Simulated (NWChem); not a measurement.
```tsv
	SMILES	formula	geometry optimised at
A	[SiH3][Be][SiH3]	BeSi2H6	B3LYP/6-31G* (spherical d)
B	[OH][Zn][Br]	ZnHOBr	PBE-D3(BJ)/def2-SVP
C	[CH3][Al]([NH2])[Cl]	CH5AlClN	PBE-D3(BJ)/def2-SVP
D	[HfH3][Br]	HfH3Br	PBE-D3(BJ)/def2-SVP
```

Question: Rank by dipole moment, lowest first, as NWChem gives it at PW6B95/def2-TZVP; def2 core potentials past Kr. Flexible species stand in one conformer each, which need not be the lowest.

Answer: A (0.00 D), D (0.41 D), B (1.60 D), C (2.37 D)
